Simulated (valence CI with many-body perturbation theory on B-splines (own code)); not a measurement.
**Db³²⁺: magnetic and hyperfine properties of the levels**

Calculated by relativistic CI+MBPT: five valence electrons over a frozen Dirac-Fock core [Xe] 4f14, a basis of 7 s, 7 p, 8 d, 6 f, 4 g, 1 h functions for each j, with the one-electron correlation potential Σ1, the two-electron term Σ2, the three-electron term Σ3, Breit, model QED; selected CI, second order for the rest, scaled by the run's own slope (own B-spline code, finite nucleus).

No measured spectrum was set against this ion. As an estimate, large intervals hold to a few tenths of a per cent, small ones and those within an open d or f shell to about a per cent. Excitations out of the core, of the other parity, are not computed and may begin above about 111 eV (a cautious bound); beyond it only levels of the ground parity were kept, without lifetimes.

A/g_I is the dipole constant over the nuclear g factor μ/I (μ in nuclear magnetons, uniformly magnetised nucleus), B/Q the quadrupole constant per barn. Both hold the static response of the core; the bare values leave it out. Large factors of s and p1/2 electrons are usually good to 5 to 10 %; those of open d and f shells near neutrality can be off by tens of per cent, and small factors of p3/2, d and f electrons come from cancelling terms and can be off by a factor of two or in sign, in half-filled shells by more. B is blank for J = 1/2, where it vanishes, and for nearly pure S terms. Energies count from the lowest level.

Levels are named by their leading jj configuration (3d3/2^4 stands for four electrons in 3d with j = 3/2), which in mixed levels can hold well under half, so a name can repeat and another be missing. Letters in brackets count levels of one name in rising energy.

| Level | E (cm⁻¹) | g | A/g_I (MHz) | A/g_I bare | B/Q (MHz/b) | B/Q bare |
| --- | --- | --- | --- | --- | --- | --- |
| (5d3/2^4 5d5/2) J=5/2 | 0 | 1.261 | 6010 | 8900 | 19900 | 17700 |
| (5d3/2^3 5d5/2^2) J=5/2 [a] | 177030 | 1.338 | 1570 | 4710 | 6250 | 5350 |
| (5d3/2^3 5d5/2^2) J=7/2 [a] | 203780 | 1.175 | 8250 | 10100 | 25100 | 22900 |
| (5d3/2^3 5d5/2^2) J=3/2 [a] | 207280 | 1.141 | 11600 | 13800 | 18700 | 17000 |
| (5d3/2^3 5d5/2^2) J=11/2 | 210590 | 1.102 | 12300 | 13800 | -4210 | -4570 |
| (5d3/2^3 5d5/2^2) J=9/2 | 220420 | 1.137 | 10400 | 12200 | 23200 | 21000 |
| (5d3/2^3 5d5/2^2) J=5/2 [b] | 228040 | 1.128 | 11100 | 12800 | -1780 | -1470 |
| (5d3/2^3 5d5/2^2) J=1/2 | 236370 | 1.745 | -14300 | -7890 |  |  |
| (5d3/2^3 5d5/2^2) J=7/2 [b] | 237650 | 1.065 | 14100 | 15400 | -27800 | -25400 |
| (5d3/2^3 5d5/2^2) J=3/2 [b] | 277440 | 0.804 | 25200 | 24600 | -25800 | -23600 |
| (5d3/2^2 5d5/2^3) J=5/2 [a] | 378440 | 1.336 | 143 | 2890 | 981 | 902 |
| (5d3/2^2 5d5/2^3) J=7/2 [a] | 399070 | 1.215 | 6550 | 8740 | -527 | -484 |
| (5d3/2^2 5d5/2^3) J=11/2 | 403580 | 1.098 | 12000 | 13400 | 204 | 205 |
| (5d3/2^2 5d5/2^3) J=9/2 [a] | 406390 | 1.148 | 9700 | 11500 | -1820 | -1670 |
| (5d3/2^2 5d5/2^3) J=1/2 [a] | 413650 | 0.440 | 43600 | 41100 |  |  |
| (5d3/2^2 5d5/2^3) J=13/2 | 418150 | 1.074 | 13200 | 14500 | -36.4 | -10.1 |
| (5d3/2^2 5d5/2^3) J=3/2 [a] | 419570 | 1.167 | 9180 | 11200 | 9.17 | -64.3 |
| (5d3/2^2 5d5/2^3) J=5/2 [b] | 421120 | 1.020 | 15600 | 16600 | -2020 | -1760 |
| (5d3/2^2 5d5/2^3) J=9/2 [b] | 436260 | 1.110 | 11500 | 13100 | 555 | 521 |
| (5d3/2^2 5d5/2^3) J=7/2 [b] | 440070 | 0.989 | 17200 | 18000 | -696 | -593 |
| (5d3/2^2 5d5/2^3) J=5/2 [c] | 442610 | 1.056 | 14000 | 15100 | 1550 | 1330 |
| (5d3/2^2 5d5/2^3) J=3/2 [b] | 443370 | 0.869 | 22600 | 22600 | 1700 | 1630 |
| (5d3/2^2 5d5/2^3) J=1/2 [b] | 456910 | 1.751 | -17400 | -11600 |  |  |
| (5d3/2^2 5d5/2^3) J=7/2 [c] | 459790 | 1.035 | 15100 | 16200 | 395 | 330 |
| (5d3/2^2 5d5/2^3) J=9/2 [c] | 478610 | 1.106 | 11700 | 13200 | 4940 | 4650 |
| (5d3/2^2 5d5/2^3) J=3/2 [c] | 507990 | 1.186 | 8090 | 10100 | -4080 | -3780 |
| (5d3/2^2 5d5/2^3) J=5/2 [d] | 519040 | 1.184 | 8130 | 10200 | 3740 | 3530 |
| (5d3/2 5d5/2^4) J=5/2 [a] | 605950 | 1.256 | 3420 | 5550 | -7560 | -6610 |
| (5d3/2 5d5/2^4) J=7/2 [a] | 627530 | 1.188 | 7890 | 9920 | -27100 | -24700 |
| (5d3/2 5d5/2^4) J=3/2 [a] | 632580 | 1.020 | 14200 | 14700 | -19300 | -17600 |
| (5d3/2 5d5/2^4) J=11/2 | 634630 | 1.078 | 12800 | 14000 | 3960 | 4360 |
| (5d3/2 5d5/2^4) J=9/2 | 647040 | 1.121 | 10800 | 12300 | -26700 | -24300 |
| (5d3/2 5d5/2^4) J=5/2 [b] | 656610 | 1.114 | 11100 | 12600 | 3960 | 3560 |
| (5d3/2 5d5/2^4) J=7/2 [b] | 663430 | 1.024 | 15100 | 15900 | 30600 | 28000 |
| (5d3/2 5d5/2^4) J=1/2 | 675650 | 1.388 | -7330 | -5590 |  |  |
| (5d3/2 5d5/2^4) J=3/2 [b] | 713940 | 0.857 | 24200 | 24400 | 28900 | 26500 |
| (5d5/2^5) J=5/2 | 852100 | 1.164 | 8020 | 9650 | -25300 | -22700 |
| (5d3/2^4 6s) J=1/2 | 1703200 | 2.138 | 1260000 | 1200000 |  |  |

The run behind this took 11 min on one thread of Intel Xeon at 2.3 GHz. The host was shared, so the time is rough.
